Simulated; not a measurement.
A made-up structure of CH5B2Cl, singlet:

C1  (0.179, 0.655, -1.107)
B2  (0.126, -0.568, -0.141)
B3  (-0.031, -0.462, 1.511)
Cl4  (-1.641, -0.326, 2.197)
H5  (0.786, 0.484, -1.998)
H6  (0.435, 1.615, -0.657)
H7  (-0.858, 0.744, -1.473)
H8  (0.419, -1.220, 0.772)
H9  (0.866, -0.476, 2.304)
(Å)

It is relaxed with PBE-D4/def2-SVP and then PBE0-D4/def2-TZVP. Atoms count as bonded within 1.22 times the sum of their covalent radii (H–H: 0.88 Å). The end point is not checked to be a true minimum.

(1) Does its bonding change? (Judge from chemistry; the calculation decides.)

Answers

(1) By the calculation: Yes. Formed: none; broken: B3–H8.

Where it ends: The first stage lowers the energy by 3.26 eV in 18 steps. It ends as CH₅B₂Cl ([CH3][BH][BH][Cl]):
C1  (0.203, 0.627, -0.994)
B2  (0.211, -0.514, 0.067)
B3  (-0.026, -0.292, 1.698)
Cl4  (-1.669, -0.239, 2.310)
H5  (0.854, 0.438, -1.850)
H6  (0.364, 1.638, -0.617)
H7  (-0.823, 0.601, -1.398)
H8  (0.333, -1.644, -0.332)
H9  (0.834, -0.170, 2.523)
(Å)

Labels in which every atom is bracketed show which atoms are joined, not bond orders.

For scale, one of the runs: PBE0-D4/def2-TZVP relaxation, 160 basis functions, launched by `dft run in.yaml --threads 2 --pin off --events-out ev --progress --plain --max-ram 4352MiB`. Hardware: 2 CPU threads of an Arm Neoverse V1, shared host. Wall time about 25 s.
